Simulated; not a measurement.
Results of a calculation; reference values are marked as such.
Rh3+, configuration [Kr] 4d6. Level of theory: scalar-relativistic Kohn-Sham, PBE, spin-polarised, spherical densities, point nucleus; open shells are filled with parallel spins first (spin-orbit coupling, left out, can overturn this in heavy ions) (a radial shooting solver on a logarithmic mesh with Libxc functionals).

Unscreened Slater integrals over Kohn-Sham orbitals (eV). They are taken over the spin-up orbitals. Empty in this configuration: 5s.

integral     value
F0(4d,4d)   18.080
F2(4d,4d)   9.1323
F4(4d,4d)   6.0017
F0(4d,4p)   20.096
F2(4d,4p)  10.0000
G1(4d,4p)   12.571
G3(4d,4p)   7.7072
F0(4d,4s)   20.735
G2(4d,4s)   9.2324
F0(4d,5s)   11.983
G2(4d,5s)   2.1222
F0(4p,4p)   22.980
F2(4p,4p)   12.098
F0(4p,4s)   23.962
G1(4p,4s)   16.291
F0(4p,5s)   12.442
G1(4p,5s)  0.97423
F0(4s,4s)   25.101
F0(4s,5s)   12.578
G0(4s,5s)  0.64781
F0(5s,5s)   10.041

Derived for the open shells (J is the average intra-shell exchange parameter used in DFT+U). 4d: Racah B = F2/49 - 5 F4/441 = 0.1183 eV, C = 35 F4/441 = 0.4763 eV, C/B = 4.03, F4/F2 = 0.657, J = (F2 + F4)/14 = 1.081 eV.

Run time: the calculation behind this took 0.28 s of wall time on one thread (processor not recorded).
